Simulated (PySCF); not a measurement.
# Computed properties of C3H9BO3, SMILES COB(OC)OC

B(OMe)3 (C3H9BO3), SMILES COB(OC)OC. Geometry: PBE0-D3(BJ)/def2-SVP. The isomer is the one that the SMILES or the coordinates give; other isomers of the formula were not compared. One conformer was computed; it need not be the lowest. All values are computed for the isolated molecule unless a solvent is named; none is compared with measurement here.

**Structure.** All 42 harmonic modes at PBE0-D3(BJ)/def2-SVP (PySCF) are real, so it is a minimum. With heavy atoms numbered as in [B:1]([O:2][CH3:3])([O:7][CH3:8])[O:12][CH3:13], the shortest bond between them is B1–O12 at 1.361 Å and the longest O2–C3 at 1.403 Å.

**Vibrations.** The strongest infrared lines (harmonic, unscaled, each mode on its own, partners of near-degenerate pairs not summed) lie at 1413 cm⁻¹ (430 km/mol, H 44 %, B 29 %, O 13 %, C 13 %), 1413 cm⁻¹ (430 km/mol, H 44 %, B 29 %, O 13 %, C 13 %), 1536 cm⁻¹ (306 km/mol, H 43 %, B 36 %, O 19 %). The softest mode is at 27 cm⁻¹ and the zero-point energy is 83.6 kcal/mol.

**Electronic structure.** r2SCAN/def2-TZVP (PySCF) places the frontier levels at -6.90 and 0.86 eV, a gap of 7.76 eV, and gives a dipole moment of 0.00 D.

**Excitations.** TDA-B3LYP/def2-SVPD (PySCF) has S1 at 7.17 eV (173 nm, f = 0.000, dark); the most intense of the 6 singlets computed lies at 8.01 eV (f = 0.05). T1 (TDA) is at 7.08 eV, 0.09 eV under S1. No vertical singlet excitation falls in the visible range (under 3.1 eV).

**NMR.** GIAO shifts at KT2/pcSseg-1 (PySCF) (non-relativistic, atoms alike by connectivity averaged): ¹³C at 54.8 ppm against TMS; ¹H at 3.8 ppm against TMS; ¹¹B at 4.7 ppm against the BF3 molecule (not the usual BF3·OEt2 scale).
